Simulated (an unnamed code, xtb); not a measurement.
One start relaxed at several levels (xtb for GFN2-xTB, else the unnamed code in def2-TZVP; correlated levels with the program's default frozen cores; the unnamed code runs restricted): H6O2Si2 (intended: SMILES O[SiH2][SiH2]O), torsions set: O1-Si2-Si3-O4 = 180 deg, H5-O1-Si2-Si3 = -60 deg, Si2-Si3-O4-H10 = -60 deg.

```xyz
10

O     -2.0849     0.4536    -0.9744
Si    -0.7551    -0.5704    -0.6164
Si     0.8820     0.6305     0.3164
O      2.2117    -0.3937     0.6743
H     -2.3558     0.8270    -0.0981
H     -0.2615    -1.1886    -1.8561
H     -1.1832    -1.6208     0.3191
H      0.3898     1.2514     1.5553
H      1.3106     1.6788    -0.6212
H      1.8465    -1.0678     1.3013
```
Charge 0, spin multiplicity 1.

MP2 started from a stationary point reached with PBE0/def2-TZVP. Bonds are judged by distance (1.2 times the sum of covalent radii, 1.32 for bridging hydrogen, 1.5 where pieces are held stiffly; atoms across a flat four-ring of two O, N, S or halogen bridges, and doubly bridged s-block atoms, are not joined).

| level | first stationary point | lowering from it (kcal/mol) | final structure | point group | O–Si bonds (Å) | Si–Si bonds (Å) | O–H bonds (Å) | lowest mode (cm⁻¹) | rough cost (core-s, shared machine) |
|---|---|---|---|---|---|---|---|---|---|
| GFN2-xTB | minimum | 0.0 | same bonds | C2 | 1.631 | 2.297 | 0.952 | 45 | - |
| PBE | minimum | 0.0 | same bonds | C2 | 1.676 | 2.369 | 0.969 | 51 | 200 |
| PBE0 | minimum | 0.0 | same bonds | C2 | 1.656 | 2.359 | 0.958 | 52 | 400 |
| MP2 | minimum | 0.0 | same bonds | C2 | 1.663 | 2.362 | 0.962 | 54 | 900 (from a pre-relaxed start) |

GFN2-xTB: Another start of this set ends 1.06 kcal/mol lower at this level (same bonds; that end against this one: sorted bond angles differing by up to 9°; H–O–Si–Si torsions 60/180° against 56°; C1).
PBE: Another start of this set ends 0.35 kcal/mol lower at this level (same bonds; that end against this one: another conformation, O–Si–Si–O torsions 57° against 168°; C2).
PBE0: Another start of this set ends 0.35 kcal/mol lower at this level (same bonds; that end against this one: another conformation, O–Si–Si–O torsions 70° against 168°; C2).
MP2: Another start of this set ends 0.70 kcal/mol lower at this level (same bonds; that end against this one: another conformation, O–Si–Si–O torsions 69° against 169°; C2).
